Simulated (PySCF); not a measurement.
B(Cl)3(NH3) (BCl₃H₃N), SMILES ClB(Cl)Cl.N (of its parts, which are bonded in the computed structure), neutral, multiplicity 1.

Geometry: PBE0-D3(BJ)/def2-SVP. The structure was generated by enumeration; whether it is a known compound was not checked.

Two levels are set side by side: TDA-PBE/def2-SVPD (PySCF) and TDA-LC-ωPBE/def2-SVPD (PySCF). Vertical, same geometry. The lowest singlet is HOMO→LUMO 100 % with PBE and HOMO→LUMO 88 % with the other functional; states are paired by order. Differences are taken from unrounded values.

| quantity | TDA-PBE |
|---|---|
| lowest singlet excitation (eV) | 5.35 |
| lowest triplet excitation (TDA) (eV) | 5.33 |
| first bright state (f over 0.05) (eV) | 6.42 |
| its oscillator strength | 0.12 |

Q: These are the TDA-PBE values. What does TDA-LC-ωPBE give? (An estimate is asked for; the answer gives what the named calculation found.)

A: 
```tsv
quantity	TDA-LC-ωPBE	TDA-PBE minus TDA-LC-ωPBE
lowest singlet excitation (eV)	7.88	-2.53
lowest triplet excitation (TDA) (eV)	7.81	-2.47
first bright state (f over 0.05) (eV)	8.34	-1.93
its oscillator strength	0.05	0.07
```

Functionals without exact exchange tend to place singlet excitations lower, as here. Differences between two approximate levels are no errors against the true value.

Rough cost on one machine, each run with all the roots and properties that it gave: TDA-LC-ωPBE against TDA-PBE about 3 times.
